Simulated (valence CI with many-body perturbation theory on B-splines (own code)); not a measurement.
**E1 line list for Mt101+**

Method: configuration interaction combined with many-body perturbation theory (CI+MBPT): six valence electrons over a frozen Dirac-Fock core [He], a basis of 9 s, 9 p, 8 d, 6 f, 3 g, 1 h functions for each j, with the one-electron correlation potential Σ1 (screened to all orders), the two-electron term Σ2, the three-electron term Σ3, Breit, model QED; selected single and double excitations, second order for the rest, scaled by the run's own slope (own B-spline code, finite nucleus).

No measured spectrum was set against this ion. As an estimate, large intervals hold to a few tenths of a per cent, small ones and those within an open d or f shell to about a per cent. Among the levels kept, up to 4300 cm⁻¹ of a level comes from second order outside the variational space, and about a tenth of that is noise between levels of different J, which matters for small intervals.

Lines 1 to 50 of 264 in falling wavelength, among levels below 28740 eV, chosen from the strongest by gf and those to the six lowest levels. Wavelengths and rates use the calculated energies. Electric multipoles are in the length gauge with retardation, E1 and E2 with the static RPA response of the core. Weak lines are less certain than strong ones. Lines between different terms over intervals too small for the method are left out, as are lines whose strength nearly cancels. The highest levels of a list are the least certain.

Levels are named by their leading jj configuration (3d3/2^4 stands for four electrons in 3d with j = 3/2), which in mixed levels can hold well under half, so a name can repeat and another be missing. Letters in brackets count levels of one name in rising energy.

```
λ vac (Å)                               Upper                            Lower   A (s⁻¹)  log gf  Branch %
    151.1      (2s^2 2p1/2^2 2p3/2 4p1/2) J=2      (2s^2 2p1/2^2 2p3/2 4s) J=1  3.44e+09   -1.23       0.0
    146.7      (2s^2 2p1/2^2 2p3/2 4p1/2) J=1      (2s^2 2p1/2^2 2p3/2 4s) J=2  6.28e+09   -1.22       0.0
    143.2      (2s^2 2p1/2^2 2p3/2 4p1/2) J=2      (2s^2 2p1/2^2 2p3/2 4s) J=2  4.10e+09   -1.20       0.0
    66.37      (2s^2 2p1/2 2p3/2^2 3p1/2) J=3  (2s^2 2p1/2 2p3/2^2 3s) J=2 [b]  1.13e+10   -1.28       0.1
    54.18      (2s 2p1/2^2 2p3/2^2 3p1/2) J=3      (2s 2p1/2^2 2p3/2^2 3s) J=3  1.83e+10   -1.25       0.0
    52.47  (2s 2p1/2^2 2p3/2^2 3p1/2) J=2 [a]      (2s 2p1/2^2 2p3/2^2 3s) J=3  3.43e+10   -1.15       0.0
    46.37      (2s^2 2p1/2^2 2p3/2 4f5/2) J=3   (2s^2 2p1/2^2 2p3/2 4d3/2) J=3  3.89e+10   -1.06       0.0
    46.12      (2s^2 2p1/2^2 2p3/2 4f5/2) J=2   (2s^2 2p1/2^2 2p3/2 4d3/2) J=1  1.20e+11   -0.72       0.0
    45.86      (2s^2 2p1/2^2 2p3/2 4f5/2) J=4   (2s^2 2p1/2^2 2p3/2 4d3/2) J=3  1.96e+11   -0.26       0.0
    45.62      (2s^2 2p1/2^2 2p3/2 4f5/2) J=3   (2s^2 2p1/2^2 2p3/2 4d3/2) J=2  1.59e+11   -0.46       0.0
    44.99      (2s^2 2p1/2^2 2p3/2 4f5/2) J=2   (2s^2 2p1/2^2 2p3/2 4d3/2) J=2  7.15e+10   -0.96       0.0
    43.55      (2s^2 2p1/2^2 2p3/2 4d5/2) J=1   (2s^2 2p1/2^2 2p3/2 4p3/2) J=0  1.02e+11   -1.06       0.0
    41.77      (2s^2 2p1/2^2 2p3/2 4d5/2) J=2   (2s^2 2p1/2^2 2p3/2 4p3/2) J=2  1.45e+11   -0.72       0.0
    40.77      (2s^2 2p1/2^2 2p3/2 4d5/2) J=3   (2s^2 2p1/2^2 2p3/2 4p3/2) J=2  3.59e+11   -0.20       0.0
    40.17      (2s^2 2p1/2^2 2p3/2 4d5/2) J=2   (2s^2 2p1/2^2 2p3/2 4p3/2) J=1  2.58e+11   -0.50       0.0
    39.97      (2s^2 2p1/2^2 2p3/2 4d5/2) J=4   (2s^2 2p1/2^2 2p3/2 4p3/2) J=3  4.94e+11    0.03       0.1
    39.56  (2s^2 2p1/2 2p3/2^2 3p1/2) J=2 [b]      (2s^2 2p1/2 2p3/2^2 3s) J=3  5.59e+10   -1.18       0.2
    38.21      (2s^2 2p1/2^2 2p3/2 4d5/2) J=3   (2s^2 2p1/2^2 2p3/2 4p3/2) J=3  1.09e+11   -0.78       0.0
    38.01      (2s^2 2p1/2^2 2p3/2 4d5/2) J=1   (2s^2 2p1/2^2 2p3/2 4p3/2) J=1  2.19e+11   -0.85       0.0
    38.00      (2s^2 2p1/2^2 2p3/2 4d5/2) J=1      (2s 2p1/2^2 2p3/2^2 3s) J=0  1.35e+11   -1.06       0.0
    17.45      (2s^2 2p1/2^2 2p3/2 3d5/2) J=1   (2s^2 2p1/2^2 2p3/2 3p3/2) J=0  6.96e+11   -1.02       0.0
    17.41      (2s^2 2p1/2^2 2p3/2 3d5/2) J=2   (2s^2 2p1/2^2 2p3/2 3p3/2) J=2  4.89e+11   -0.95       0.0
    17.19            (2s 2p1/2^2 2p3/2^3) J=2         (2s^2 2p1/2 2p3/2^3) J=2  7.67e+10   -1.77       0.0
    16.94            (2s 2p1/2^2 2p3/2^3) J=2         (2s^2 2p1/2 2p3/2^3) J=1  8.13e+10   -1.76       0.0
    16.92      (2s^2 2p1/2^2 2p3/2 3d5/2) J=3   (2s^2 2p1/2^2 2p3/2 3p3/2) J=2  1.22e+12   -0.43       0.0
    16.64      (2s^2 2p1/2^2 2p3/2 3d5/2) J=4   (2s^2 2p1/2^2 2p3/2 3p3/2) J=3  1.59e+12   -0.23      44.8
    16.26      (2s^2 2p1/2^2 2p3/2 3d5/2) J=2   (2s^2 2p1/2^2 2p3/2 3p3/2) J=1  1.06e+12   -0.68       0.0
    15.78      (2s^2 2p1/2^2 2p3/2 3d5/2) J=3   (2s^2 2p1/2^2 2p3/2 3p3/2) J=3  3.55e+11   -1.03       0.0
    15.31      (2s^2 2p1/2^2 2p3/2 3d5/2) J=1   (2s^2 2p1/2^2 2p3/2 3p3/2) J=1  9.19e+11   -1.01       0.0
    14.13            (2s 2p1/2^2 2p3/2^3) J=1         (2s^2 2p1/2 2p3/2^3) J=2  2.29e+11   -1.69       0.0
    13.96            (2s 2p1/2^2 2p3/2^3) J=1         (2s^2 2p1/2 2p3/2^3) J=1  5.01e+10   -2.36       0.0
    10.66     (2s 2p1/2^2 2p3/2^2 3s) J=1 [a]      (2s^2 2p1/2^2 2p3/2 4s) J=1  1.55e+12   -1.10       0.1
    10.53     (2s 2p1/2^2 2p3/2^2 3s) J=1 [b]      (2s^2 2p1/2^2 2p3/2 4s) J=1  1.28e+12   -1.20       0.0
    10.25      (2s^2 2p1/2^2 2p3/2 4d3/2) J=2   (2s^2 2p1/2^2 2p3/2 4p1/2) J=2  1.09e+13   -0.07       1.0
    10.23      (2s^2 2p1/2^2 2p3/2 4d3/2) J=2   (2s^2 2p1/2^2 2p3/2 4p1/2) J=1  1.10e+13   -0.06       1.0
    10.21      (2s^2 2p1/2^2 2p3/2 4d3/2) J=3   (2s^2 2p1/2^2 2p3/2 4p1/2) J=2  2.21e+13    0.38       3.4
    10.19      (2s^2 2p1/2^2 2p3/2 4d3/2) J=1   (2s^2 2p1/2^2 2p3/2 4p1/2) J=2  3.75e+12   -0.76       0.2
    10.17      (2s^2 2p1/2^2 2p3/2 4d3/2) J=1   (2s^2 2p1/2^2 2p3/2 4p1/2) J=1  1.85e+13   -0.07       1.1
    10.13      (2s^2 2p1/2^2 2p3/2 4p3/2) J=3      (2s^2 2p1/2^2 2p3/2 4s) J=2  2.52e+13    0.43      13.3
    10.12      (2s^2 2p1/2^2 2p3/2 4d3/2) J=0   (2s^2 2p1/2^2 2p3/2 4p1/2) J=1  2.26e+13   -0.46       3.4
    10.10         (2s 2p1/2^2 2p3/2^2 3s) J=0      (2s^2 2p1/2^2 2p3/2 4s) J=1  1.19e+13   -0.74       1.7
    10.10      (2s^2 2p1/2^2 2p3/2 4p3/2) J=1      (2s^2 2p1/2^2 2p3/2 4s) J=1  1.79e+13   -0.08       4.6
    10.06      (2s^2 2p1/2^2 2p3/2 4p3/2) J=1      (2s^2 2p1/2^2 2p3/2 4s) J=2  3.62e+12   -0.78       0.9
    10.00      (2s^2 2p1/2^2 2p3/2 4p3/2) J=2      (2s^2 2p1/2^2 2p3/2 4s) J=1  1.26e+13   -0.03       3.5
    9.967      (2s^2 2p1/2^2 2p3/2 4p3/2) J=2      (2s^2 2p1/2^2 2p3/2 4s) J=2  1.26e+13   -0.03       3.5
    9.769      (2s^2 2p1/2^2 2p3/2 4p3/2) J=0      (2s^2 2p1/2^2 2p3/2 4s) J=1  1.48e+13   -0.67       1.4
    4.199      (2s^2 2p1/2^2 2p3/2 3d3/2) J=2   (2s^2 2p1/2^2 2p3/2 3p1/2) J=1  3.72e+13   -0.31       3.9
    4.196      (2s^2 2p1/2^2 2p3/2 3d3/2) J=2   (2s^2 2p1/2^2 2p3/2 3p1/2) J=2  3.69e+13   -0.31       3.9
    4.182      (2s^2 2p1/2^2 2p3/2 3d3/2) J=3   (2s^2 2p1/2^2 2p3/2 3p1/2) J=2  7.49e+13    0.14      17.2
    4.178      (2s^2 2p1/2^2 2p3/2 3p3/2) J=1      (2s^2 2p1/2^2 2p3/2 3s) J=1  8.53e+13   -0.17      73.7
```

(1) How does gf follow from A for the line at 16.92 Å?

Results:

(1) gf = 1.4992 × (2J+1)_upper × A / σ², with σ = 5910907 cm⁻¹ and 2J+1 = 7: gf = 0.368.

Cost: the calculation behind this took 5 min of wall time on one thread of Intel Xeon at 2.3 GHz. The host was shared with other jobs.
